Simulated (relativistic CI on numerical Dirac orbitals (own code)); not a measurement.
**Ds²⁴⁺: q coefficients and field-shift factors**

Calculated at this level of theory: Dirac-Coulomb-Breit CI, orbitals from a KLI potential per configuration, derivatives by finite differences, unscaled Slater integrals, QED left out (own radial code, finite nucleus).

Configuration list (outside the closed core [Xe] 4f14 5d10 6s2): 5f6, 5f5 7s, 5f4 7s2. The list is cut by size and lacks configurations that can hold low levels.

With x = (α/α₀)² − 1 an excitation energy changes as ω = ω₀ + qx; K = 2q/ω₀ is the relative enhancement. Terms are leading LS components, so labels can repeat. The field-shift factor is F = δν/δ⟨r²⟩ for the transition from the lowest level.

Lowest level 5f6 5D_0.

```csv
Level,ω₀ (cm⁻¹),q (cm⁻¹),K,F (GHz/fm²)
5f6 5D_1,35229.7,43450,2.47,34.9
5f6 7F_2,56656.6,59210,2.09,48.9
5f6 3H_6,67382.3,41710,1.24,38.6
5f6 7F_3,68511.4,60990,1.78,51.8
5f6 7F_4,76596.0,61940,1.62,53.7
5f6 7F_5,79794.4,58670,1.47,51.9
5f6 7F_0,82768.6,83320,2.01,69.1
5f6 3F_2,96345.3,66430,1.38,59.5
5f6 7F_6,99310.3,85450,1.72,73.1
5f6 7F_3,102910.7,75060,1.46,66.4
5f6 7F_1,104219.2,91330,1.75,77.7
5f6 7F_4,109848.7,79190,1.44,70.3
5f6 7F_5,112077.3,83120,1.48,73.3
5f6 5L_7,112800.1,81630,1.45,72.6
5f6 5D_2,118107.2,89160,1.51,78.3
5f6 3H_5,121516.8,77980,1.28,71.2
5f6 3M_10,123590.9,80810,1.31,73.8
5f6 3F_3,124605.7,85960,1.38,77.1
5f6 5L_8,124635.4,84270,1.35,76.2
5f6 5H_4,125763.6,85890,1.37,77.2
5f6 5G_2,127710.0,83830,1.31,76
5f6 5H_6,128918.4,95120,1.48,84.1
5f6 5L_9,132083.2,86600,1.31,78.9
```

At this charge energies of transitions that change n are usually good to better than 1 %, and those within a shell (Δn = 0) to a few per cent. Terms inside the open d or f shell come out 10 to 20 % too wide with unscaled integrals.
